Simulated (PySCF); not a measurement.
## Static response to an electric field

Species: C₃H₇N₃OSi.
Structure used (GFN2-xTB), in Å, numbered top down from 1:
```xyz
15
C3H7N3OSi angstrom
C      2.549   -0.254   -0.614
N      1.110   -0.368   -0.539
C      0.403   -0.068    0.567
O      0.927    0.299    1.607
Si    -1.504   -0.263    0.496
N     -2.106    1.184    1.179
C     -1.970   -0.291   -1.316
N     -2.199   -0.342   -2.438
H      2.903    0.031    0.375
H      2.995   -1.208   -0.901
H      2.840    0.510   -1.338
H      0.620   -0.623   -1.383
H     -1.925   -1.556    1.049
H     -3.091    1.330    1.332
H     -1.556    1.626    1.900
```

Level: CAM-B3LYP/def2-SVPD (PySCF), static field, nuclei fixed, core orbitals frozen in the response. The polarisability tensor in these axes (au):

```
x   91.94 -0.93  0.22
y   -0.93 66.93  6.35
z    0.22  6.35 91.08
```

Question: What are the eigenvalues, a third of the trace, and Δα (Δα² = ½Σ(αi − αj)² over the three pairs)?

Answer: Principal values 65.33, 91.97 and 92.65 au; mean 83.32 au = 12.35 Å³ = 13.74 × 10⁻⁴⁰ C²·m²/J; Δα = 26.99 au (32 % of the mean).

Question: What is the dipole moment, and where does it point?

Answer: (0.25, -0.48, 0.92) D, 1.06 D in size, pointing from the negative to the positive side. Measured along this direction, the outermost atoms are N8 at the negative end and O4 at the positive end.

Question: Orientational against electronic polarisability at 298 K (dilute gas, rigid molecules)?

Answer: In Gaussian units μ²/3kT = 9.15 Å³ against 12.35 Å³, a ratio of 0.74; the Debye molar polarisation (4π/3)N_A(α + μ²/3kT) is 54.2 cm³/mol, leaving out the vibrational part.

Question: Sum over states: ᾱ = Σ f/ω², ω in Eh. What share falls to these 8 lowest TDDFT singlets (eV, f)? 5.00, 0.0041; 6.17, 0.0507; 6.49, 0.0649; 6.58, 0.0239; 6.66, 0.0440; 6.93, 0.0394; 7.09, 0.0144; 7.18, 0.0263.

Answer: They add up to 4.59 au, 5.5 % of the 83.32 au; the largest single term is 1.14 au, from the state at 6.49 eV. Terms in order: 0.12, 0.99, 1.14, 0.41, 0.73, 0.61, 0.21, 0.38 au. Higher excitations give the rest. The strengths listed sum to 0.268.

Question: Molar refractivity from α?

Answer: Lorentz–Lorenz: R = (4π/3)N_A α = 2.5225 cm³/(mol·Å³) × 12.35 Å³ = 31.1 cm³/mol, in the limit of long wavelengths.

Question: Give the eigenvalues of the traceless quadrupole moment Θ = ½Σq(3rr − r²1), origin at the centre of nuclear charge.

Answer: -26.70, 1.82, 24.88 D·Å. The values depend on the origin, since the dipole doesn't vanish. The electronic extent ⟨r²⟩ about the same centre is 1312 bohr², a root-mean-square distance of 2.32 Å for the 68 electrons.

The structure is a single GFN2-xTB conformer in the gas phase; no vibrational or solvent corrections.

The TDDFT CAM-B3LYP/def2-SVPD run behind this (15 atoms in its input) took 2 min of wall time on one thread of Arm Neoverse N1, with a peak memory of 1 GiB. The host was shared with other jobs.
